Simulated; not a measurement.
Reactions of C2H5FOSi2 (`O[SiH2]C#C[SiH2]F`).

Calculated with an electronic-structure code (gas phase, PBE0-D4/def2-TZVP geometries, no zero-point term in ΔE). CCSD(T)/CBS is the MP2 limit (def2-TZVPP, def2-QZVPP) plus CCSD(T) − MP2 in def2-TZVPP, frozen cores. This one scheme is used for every species. For Ge outer-core shells are correlated without core-valence functions, which leaves a few kJ/mol of doubt a bond. Scalar relativity is left out up to krypton. One conformer a species, not always the lowest.

Question: Order these by ΔE at CCSD(T)/CBS, lowest first. (Estimate.)
A. `O[SiH2]C#C[SiH2]F` + H₂O → `O[SiH2]C#C[SiH2]O` + H–F
B. `O[SiH2]C#C[SiH2]F` + H₂ → silanol + `C#C[SiH2]F`
C. `O[SiH2]C#C[SiH2]F` + H₂ → `O[SiH2]C#C[SiH3]` + H–F
D. `O[SiH2]C#C[SiH2]F` + `O[SiH2]S` → `O[SiH2]S[SiH2]F` + `C#C[SiH2]O`
E. `O[SiH2]C#C[SiH2]F` + HCl → `F[SiH2]C#C[SiH2]Cl` + H₂O
F. `O[SiH2]C#C[SiH2]F` + `[BH2][GeH2][OH]` → `[BH2][GeH2][O][SiH2]F` + `C#C[SiH2]O`
G. `O[SiH2]C#C[SiH2]F` + `NBO` → `NBO[SiH2]F` + `C#C[SiH2]O`
H. `O[SiH2]C#C[SiH2]F` → `C#C[SiH2]F` + `O[SiH]`

Answer: F (-0.92 eV), G (-0.79 eV), D (-0.35 eV), E (-0.03 eV), B (+0.25 eV), A (+0.42 eV), C (+1.15 eV), H (+2.34 eV).

Largest T1 diagnostic: 0.016, for `O[SiH]`.

Wall-clock times of runs on species here: PBE0-D4/def2-TZVP vibrational analysis (15 runs), 0.15 s to 4.4 min each. They ran on 2 to 4 threads of various AMD EPYC, Arm Neoverse and Intel Xeon processors (where recorded). Some shared hosts; development build.
